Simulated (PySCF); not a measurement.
Intended: C$_{4}$H$_{7}$, charge -1, singlet, at a GFN2-xTB geometry (in this run its highest filled SCF level lies above zero, so its values depend strongly on the basis, on diffuse functions most of all), CASSCF(2,3)/STO-3G (PySCF).

The PySCF input:
```python
from pyscf import gto, scf, mcscf
import numpy

mol = gto.Mole()
mol.atom = '''
    C    -0.017079    0.137684    1.567119
    C    -0.002588    0.015899    0.238727
    H    -0.019375   -0.900336    2.055516
    C     0.003309    1.253666   -0.640106
    H    -0.005779    2.152562   -0.023252
    H     0.893269    1.292935   -1.287774
    H    -0.872859    1.287990   -1.306587
    C     0.010311   -1.253978   -0.638358
    H     0.006195   -2.152814   -0.015777
    H    -0.867325   -1.302457   -1.302631
    H     0.902155   -1.297503   -1.283782
'''
mol.basis = 'sto-3g'
mol.charge = -1
mol.spin = 0
mol.verbose = 4
mol.build()

mf = scf.RHF(mol)
mf.kernel()
mc = mcscf.CASSCF(mf, 3, 3)
mc.fix_spin_(ss=0.0)
mc.kernel()
occ = numpy.linalg.eigvalsh(mc.fcisolver.make_rdm1(mc.ci, mc.ncas, mc.nelecas))[::-1]
ss = mc.fcisolver.spin_square(mc.ci, mc.ncas, mc.nelecas)[0]
print('natural occupations', occ.round(4), ' <S^2>', round(ss, 4))
```

It wrote (shortened):

```
******** <class 'pyscf.scf.hf.RHF'> ********
method = RHF
initial guess = minao
damping factor = 0
level_shift factor = 0
DIIS = <class 'pyscf.scf.diis.CDIIS'>
diis_start_cycle = 1
diis_space = 8
diis_damp = 0
SCF conv_tol = 1e-09
SCF conv_tol_grad = None
SCF max_cycles = 50
direct_scf = True
direct_scf_tol = 1e-13
Set gradient conv threshold to 3.16228e-05
Initial guess from minao.
init E= -153.962715120413
  HOMO = -0.115957004828165  LUMO = 0.203116662166599  gap/eV = 8.68244
cycle= 1 E= -153.314892186132  delta_E= 0.648  |g|= 0.447  |ddm|= 3.96
  HOMO = 0.225859801650518  LUMO = 0.748830605794224  gap/eV = 14.23076
cycle= 2 E= -153.396471583829  delta_E= -0.0816  |g|= 0.175  |ddm|= 0.831
  HOMO = 0.0974034334450373  LUMO = 0.689645709940641  gap/eV = 16.11573
cycle= 3 E= -153.405636142653  delta_E= -0.00916  |g|= 0.0469  |ddm|= 0.293
  HOMO = 0.0840347288832672  LUMO = 0.677553070989428  gap/eV = 16.15046
cycle= 4 E= -153.407217914873  delta_E= -0.00158  |g|= 0.0208  |ddm|= 0.107
  HOMO = 0.0814840621020243  LUMO = 0.681288538941228  gap/eV = 16.32151
cycle= 5 E= -153.407495983588  delta_E= -0.000278  |g|= 0.00516  |ddm|= 0.0601
  HOMO = 0.0795586012105904  LUMO = 0.680468539239724  gap/eV = 16.35159
cycle= 6 E= -153.407514553201  delta_E= -1.86e-05  |g|= 0.000778  |ddm|= 0.0165
  HOMO = 0.0793206222078322  LUMO = 0.680452461772216  gap/eV = 16.35763
cycle= 7 E= -153.40751486657  delta_E= -3.13e-07  |g|= 0.000141  |ddm|= 0.00192
  HOMO = 0.0793192587262621  LUMO = 0.680472355570912  gap/eV = 16.35821
cycle= 8 E= -153.407514879093  delta_E= -1.25e-08  |g|= 2.03e-05  |ddm|= 0.000392
  HOMO = 0.0793263991661066  LUMO = 0.680471317763503  gap/eV = 16.35799
cycle= 9 E= -153.407514879404  delta_E= -3.11e-10  |g|= 3.83e-06  |ddm|= 7e-05
  HOMO = 0.0793258140740558  LUMO = 0.680471446463857  gap/eV = 16.35801
Extra cycle  E= -153.407514879414  delta_E= -1.04e-11  |g|= 1.5e-06  |ddm|= 9.68e-06
converged SCF energy = -153.407514879414
Traceback (most recent call last):
  File "input.py", line 28, in <module>
  File "site-packages/pyscf/mcscf/mc1step.py", line 870, in kernel
  File "site-packages/pyscf/mcscf/casci.py", line 875, in check_sanity
  File "site-packages/pyscf/mcscf/casci.py", line 825, in ncore
AssertionError
```

### Question
Diagnose this run.

### Answer
The active electrons leave an odd number for the core. The run stops with an error: `AssertionError`. Mend: 2 active electrons.
```diff
 mf.kernel()
-mc = mcscf.CASSCF(mf, 3, 3)
+mc = mcscf.CASSCF(mf, 3, 2)
 mc.fix_spin_(ss=0.0)
```
The mended run converges to -153.41649 Eh.
